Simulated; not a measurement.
Gas-phase electronic energies from the program, PBE0-D4/def2-TZVP geometries. CCSD(T)/CBS adds triple-zeta CCSD(T) − MP2 to the extrapolated MP2 energy (def2 sets, frozen cores). This one scheme is used for every species. DFT in def2-TZVPP. B3LYP here is the variant with VWN-RPA as its local correlation; programs differ in this. Each species was taken in one conformer, which may not be the lowest.

Reaction (substitution at a C–Si bond): `C[SiH2]C=C(F)F` + H–F → `FC=C(F)F` + `C[SiH3]`

| level | ΔE (kcal/mol) |
| --- | --- |
| B3LYP-D4 | 28.0 |
| HF/def2-TZVPP | 25.5 |
| SCS-MP2/def2-TZVPP | 31.5 |
| CCSD/def2-TZVPP | 30.2 |
| HF/def2-QZVPP | 25.5 |
| SCS-MP2/def2-QZVPP | 32.3 |
| HF/CBS(def2) | 25.5 |
| MP2/CBS(def2) | 36.0 |

(1) What does CCSD(T)/CBS give? (An estimate is asked.)

Largest T1 diagnostic among the species: 0.013.

Answers

(1) The calculation gave: +32.2 kcal/mol. The listed levels differ from it by -4.2, -6.7, -0.7, -2.0, -6.7, 0.1, -6.7, 3.8 kcal/mol.

The D4 term adds +2.3 kcal/mol with B3LYP and +1.3 kcal/mol with PBE0; it sums over pairs of atoms, weighted by their polarisabilities, and B3LYP, whose exchange is more repulsive, gets the larger term. From PBE to PBE0 (25 % exact exchange), in def2-TZVPP and without D4, ΔE moves by +1.5 kcal/mol.

CCSD(T)/CBS has its own doubt, a few kJ/mol and more with outer-core shells, so smaller differences from it don't rank the levels.

Wall-clock times of runs on species here (2 to 12 atoms): CCSD(T)/def2-QZVPP single point, 0.75 s on 2 threads; MP2/def2-QZVPP single point (2 runs), 7.5 to 48 s each on 2 to 4 threads. The processor was Arm Neoverse N1 (where recorded). Some hosts were shared, and the program was a development build.
